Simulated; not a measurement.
Nudged elastic band run: FH$_{6}$InO$_{2}$Si

input.yaml

```yaml
crystal:
  periodic: [false, false, false]
  atoms:
    - { symbol: In, position_ang: [1.330041, 0.538725, -0.429929] }
    - { symbol: F, position_ang: [2.729132, -0.814661, -0.234077] }
    - { symbol: O, position_ang: [-0.103568, 0.202705, -1.77955] }
    - { symbol: O, position_ang: [1.565738, 2.285876, 0.490591] }
    - { symbol: H, position_ang: [-0.110701, -0.59773, 0.94846] }
    - { symbol: Si, position_ang: [-1.483762, -1.105654, 0.534931] }
    - { symbol: H, position_ang: [-0.580466, 1.013828, -1.993952] }
    - { symbol: H, position_ang: [2.343065, 2.270805, 1.062662] }
    - { symbol: H, position_ang: [-2.330922, 0.060346, 0.166699] }
    - { symbol: H, position_ang: [-1.34073, -2.115118, -0.543785] }
    - { symbol: H, position_ang: [-2.017725, -1.739122, 1.77805] }
basis:
  gaussian: { orbitals: def2-SVP }
hamiltonian:
  xc: pbe0
neb:
  order_check: false
  images: 5
  f_tol: 0.05
  max_iterations: 60
  final_atoms:
    - { symbol: In, position_ang: [0.19638542, -0.03776127, -0.6663843] }
    - { symbol: F, position_ang: [2.12638091, -0.58740337, -0.30066422] }
    - { symbol: O, position_ang: [0.12247374, 0.85652745, -2.44705028] }
    - { symbol: O, position_ang: [1.31665721, 1.53278197, 0.70475678] }
    - { symbol: H, position_ang: [2.03504379, 0.85869339, 0.59123761] }
    - { symbol: Si, position_ang: [-1.7004698, -1.15609345, 0.61731158] }
    - { symbol: H, position_ang: [1.00269928, 1.07522118, -2.77430912] }
    - { symbol: H, position_ang: [1.13797389, 1.59269285, 1.65032791] }
    - { symbol: H, position_ang: [-2.85927271, -0.22040306, 0.72985444] }
    - { symbol: H, position_ang: [-2.1371192, -2.39244913, -0.09621939] }
    - { symbol: H, position_ang: [-1.24065054, -1.52180657, 1.991239] }
  initial_path:
    images:
      - { positions_ang: [[1.330041, 0.538725, -0.429929], [2.729132, -0.814661, -0.234077], [-0.103568, 0.202705, -1.77955], [1.565738, 2.285876, 0.490591], [-0.110701, -0.59773, 0.94846], [-1.483762, -1.105654, 0.534931], [-0.580466, 1.013828, -1.993952], [2.343065, 2.270805, 1.062662], [-2.330922, 0.060346, 0.166699], [-1.34073, -2.115118, -0.543785], [-2.017725, -1.739122, 1.77805]] }
      - { positions_ang: [[1.01842471, 0.6338446, -0.42043079], [2.34227088, -0.89594206, -0.01576725], [0.03405588, 0.39774019, -1.97942431], [1.54934708, 2.30336542, 0.4077001], [0.05031228, -0.73289691, 0.79049486], [-1.48209323, -1.12592437, 0.59798403], [-0.10140819, 1.17700853, -2.2318967], [2.25130317, 2.21533968, 1.03715136], [-2.44232495, -0.07098361, 0.42780644], [-1.4859312, -2.130134, -0.46740099], [-1.73385442, -1.77141746, 1.85388324]] }
      - { positions_ang: [[0.70680842, 0.7289642, -0.41093258], [1.95540977, -0.97722311, 0.2025425], [0.17167975, 0.59277538, -2.17929862], [1.53295616, 2.32085484, 0.32480921], [0.21132556, -0.86806381, 0.63252971], [-1.48042447, -1.14619475, 0.66103706], [0.37764962, 1.34018906, -2.4698414], [2.15954134, 2.15987436, 1.01164071], [-2.5537279, -0.20231323, 0.68891389], [-1.63113241, -2.14515, -0.39101698], [-1.44998384, -1.80371293, 1.92971649]] }
      - { positions_ang: [[0.39519212, 0.8240838, -0.40143436], [1.56854865, -1.05850417, 0.42085226], [0.30930363, 0.78781056, -2.37917293], [1.51656524, 2.33834425, 0.24191831], [0.37233884, -1.00323072, 0.47456457], [-1.4787557, -1.16646512, 0.72409009], [0.85670743, 1.50336959, -2.7077861], [2.06777952, 2.10440904, 0.98613007], [-2.66513085, -0.33364284, 0.95002133], [-1.77633361, -2.16016601, -0.31463297], [-1.16611326, -1.83600839, 2.00554973]] }
      - { positions_ang: [[0.32892322, 0.53680211, -0.48975101], [1.75449274, -0.90147057, 0.18034676], [0.247027, 0.81071619, -2.40179872], [1.44992923, 2.06982349, 0.3961978], [0.92657382, -0.38258935, 0.51345558], [-1.5526604, -1.16300789, 0.68849725], [0.90537138, 1.36065345, -2.72996044], [1.75784431, 1.93383698, 1.20752935], [-2.7298448, -0.29589625, 0.87663237], [-1.89659547, -2.23759371, -0.24182844], [-1.19095902, -1.73127445, 2.00077948]] }
      - { positions_ang: [[0.26265432, 0.24952042, -0.57806765], [1.94043682, -0.74443697, -0.06015873], [0.18475037, 0.83362182, -2.4244245], [1.38329322, 1.80130273, 0.55047729], [1.48080881, 0.23805202, 0.5523466], [-1.6265651, -1.15955067, 0.65290442], [0.95403533, 1.21793732, -2.75213478], [1.4479091, 1.76326491, 1.42892863], [-2.79455876, -0.25814966, 0.8032434], [-2.01685733, -2.31502142, -0.16902392], [-1.21580478, -1.62654051, 1.99600924]] }
      - { positions_ang: [[0.19638542, -0.03776127, -0.6663843], [2.12638091, -0.58740337, -0.30066422], [0.12247374, 0.85652745, -2.44705028], [1.31665721, 1.53278197, 0.70475678], [2.03504379, 0.85869339, 0.59123761], [-1.7004698, -1.15609345, 0.61731158], [1.00269928, 1.07522118, -2.77430912], [1.13797389, 1.59269285, 1.65032791], [-2.85927271, -0.22040306, 0.72985444], [-2.1371192, -2.39244913, -0.09621939], [-1.24065054, -1.52180657, 1.991239]] }
```

Run as:

```bash
$ dft run input.yaml --threads 2 --pin off --max-ram 3072MiB --backend cpu --events-out ev --progress --plain --runs-dir out
```

Output, in part (warnings, iteration lines, the closing report on the highest movable image, with atoms numbered from 0):

```
NEB end point (image 0): max|allowed force component| = 2.812e-2 eV/Å (the criterion of neb.relax_end_points is 1.000e-2)
NEB end point (image 6): max|allowed force component| = 8.999e-3 eV/Å (the criterion of neb.relax_end_points is 1.000e-2)
NEB iter   1: max|band force component| = 1.094e1 eV/Å  barrier→ = 3.1430 eV  barrier← = 4.3720 eV  Δτ_max = 0.2000 Å  (192 SCF iters)
NEB iter   2: max|band force component| = 3.271e0 eV/Å  barrier→ = 1.2934 eV  barrier← = 2.5224 eV  Δτ_max = 0.2000 Å  (166 SCF iters)
NEB iter   3: max|band force component| = 3.311e0 eV/Å  barrier→ = 0.6651 eV  barrier← = 1.8941 eV  Δτ_max = 0.1004 Å  (162 SCF iters)
NEB iter   4: max|band force component| = 8.095e-1 eV/Å  barrier→ = 0.4393 eV  barrier← = 1.6683 eV  Δτ_max = 0.1999 Å  (154 SCF iters)
NEB iter   5: max|band force component| = 1.332e0 eV/Å  barrier→ = 0.3450 eV  barrier← = 1.5740 eV  Δτ_max = 0.1003 Å  (159 SCF iters)
NEB iter   6: max|band force component| = 9.478e-1 eV/Å  barrier→ = 0.3183 eV  barrier← = 1.5473 eV  Δτ_max = 0.1002 Å  (155 SCF iters)
NEB iter   7: max|band force component| = 5.404e-1 eV/Å  barrier→ = 0.2999 eV  barrier← = 1.5289 eV  CI = image 2  Δτ_max = 0.2000 Å  (155 SCF iters)
NEB iter   8: max|band force component| = 1.343e0 eV/Å  barrier→ = 0.4605 eV  barrier← = 1.6895 eV  CI = image 2  Δτ_max = 0.1006 Å  (156 SCF iters)
NEB iter   9: max|band force component| = 6.841e-1 eV/Å  barrier→ = 0.5121 eV  barrier← = 1.7411 eV  CI = image 2  Δτ_max = 0.2000 Å  (154 SCF iters)
NEB iter  10: max|band force component| = 8.861e-1 eV/Å  barrier→ = 0.8417 eV  barrier← = 2.0707 eV  CI = image 2  Δτ_max = 0.1991 Å  (150 SCF iters)
NEB iter  11: max|band force component| = 6.238e-1 eV/Å  barrier→ = 1.0778 eV  barrier← = 2.3068 eV  CI = image 2  Δτ_max = 0.1929 Å  (154 SCF iters)
NEB iter  12: max|band force component| = 6.131e-1 eV/Å  barrier→ = 1.0607 eV  barrier← = 2.2897 eV  CI = image 2  Δτ_max = 0.0953 Å  (155 SCF iters)
NEB iter  13: max|band force component| = 3.225e-1 eV/Å  barrier→ = 1.0726 eV  barrier← = 2.3016 eV  CI = image 2  Δτ_max = 0.0719 Å  (155 SCF iters)
NEB iter  14: max|band force component| = 8.188e-2 eV/Å  barrier→ = 1.0615 eV  barrier← = 2.2905 eV  CI = image 2  Δτ_max = 0.0793 Å  (146 SCF iters)
NEB iter  15: max|band force component| = 5.432e-2 eV/Å  barrier→ = 1.0591 eV  barrier← = 2.2881 eV  CI = image 2  Δτ_max = 0.0636 Å  (158 SCF iters)
NEB iter  16: max|band force component| = 7.635e-2 eV/Å  barrier→ = 1.0569 eV  barrier← = 2.2859 eV  CI = image 2  Δτ_max = 0.0319 Å  (152 SCF iters)
NEB iter  17: max|band force component| = 1.316e-1 eV/Å  barrier→ = 1.0557 eV  barrier← = 2.2847 eV  CI = image 2  Δτ_max = 0.0159 Å  (159 SCF iters)
NEB iter  18: max|band force component| = 9.620e-2 eV/Å  barrier→ = 1.0551 eV  barrier← = 2.2841 eV  CI = image 2  Δτ_max = 0.0159 Å  (132 SCF iters)
NEB iter  19: max|band force component| = 3.306e-2 eV/Å  barrier→ = 1.0545 eV  barrier← = 2.2835 eV  CI = image 2  Δτ_max = 0.0318 Å  (131 SCF iters)
NEB iter  20: max|band force component| = 3.306e-2 eV/Å  barrier→ = 1.0534 eV  barrier← = 2.2825 eV  CI = image 2  Δτ_max = 0.0636 Å  (32 SCF iters)
NEB iter  21: max|band force component| = 6.892e-2 eV/Å  barrier→ = 1.0518 eV  barrier← = 2.2808 eV  CI = image 2  Δτ_max = 0.1271 Å  (31 SCF iters)
NEB iter  22: max|band force component| = 8.001e-2 eV/Å  barrier→ = 1.0505 eV  barrier← = 2.2795 eV  CI = image 2  Δτ_max = 0.0635 Å  (152 SCF iters)
NEB iter  23: max|band force component| = 6.342e-2 eV/Å  barrier→ = 1.0499 eV  barrier← = 2.2789 eV  CI = image 2  Δτ_max = 0.0636 Å  (150 SCF iters)
NEB iter  24: max|band force component| = 6.701e-2 eV/Å  barrier→ = 1.0496 eV  barrier← = 2.2786 eV  CI = image 2  Δτ_max = 0.0318 Å  (146 SCF iters)
NEB iter  25: max|band force component| = 4.278e-2 eV/Å  barrier→ = 1.0495 eV  barrier← = 2.2786 eV  CI = image 2  Δτ_max = 0.0000 Å  (280 SCF iters)
Total energy: -19941.35400330 eV, -732.8312428862 hartree
Atom 0 at     0.714719     0.627111    -0.489765 Å, force     0.002880    -0.000069    -0.000748 eV/Å
Atom 1 at     1.756600    -1.135190     0.111659 Å, force    -0.001112     0.000303    -0.002226 eV/Å
Atom 2 at     0.351143     0.616269    -2.439805 Å, force    -0.000216     0.000070    -0.000756 eV/Å
Atom 3 at     1.216781     2.202256     0.613929 Å, force    -0.000630     0.001584     0.000555 eV/Å
Atom 4 at     0.545867    -1.252541     0.391551 Å, force    -0.003300     0.000552     0.000941 eV/Å
Atom 5 at    -1.233344    -1.102689     0.687605 Å, force    -0.003459     0.003083     0.002055 eV/Å
Atom 6 at     0.272642     1.513193    -2.787547 Å, force     0.000824     0.000732     0.000452 eV/Å
Atom 7 at     1.596420     1.939808     1.461148 Å, force    -0.000220    -0.001218     0.000128 eV/Å
Atom 8 at    -2.024201     0.145393     0.393472 Å, force     0.003481    -0.004058    -0.000699 eV/Å
Atom 9 at    -1.848839    -2.210328    -0.099223 Å, force     0.001175    -0.001462     0.000952 eV/Å
Atom 10 at    -1.347684    -1.343282     2.157075 Å, force     0.000576     0.000482    -0.000654 eV/Å
Dipole moment:    -0.164477     0.157144     0.221260 e Å
```

It converged. The band force fell under the threshold earlier too, but the program's further tests of the path sent the band on. A vibrational analysis at the climbing image gives one clearly imaginary mode, 1109i cm⁻¹: a first-order saddle point. The orbitals stay closed-shell, which can raise the energy where a bond breaks towards radicals; this wasn't checked here.

Final band (atoms are numbered from 1 in the order of the input):

```csv
image,path coordinate (Å),energy (eV),H5–Si6 (Å),O4–H5 (Å)
0,0.00,0.00,1.52,3.37
1,1.59,0.06,1.51,3.41
2,3.18,1.05,1.81,3.53
3,4.54,0.00,2.81,3.95
4,5.90,-0.16,3.69,2.93
5,7.27,-0.79,3.87,1.42
6,8.63,-1.23,4.24,0.99
```

Time of the run: 14 min on 2 threads of Arm Neoverse N1 (shared host), peak memory 0.29 GiB.
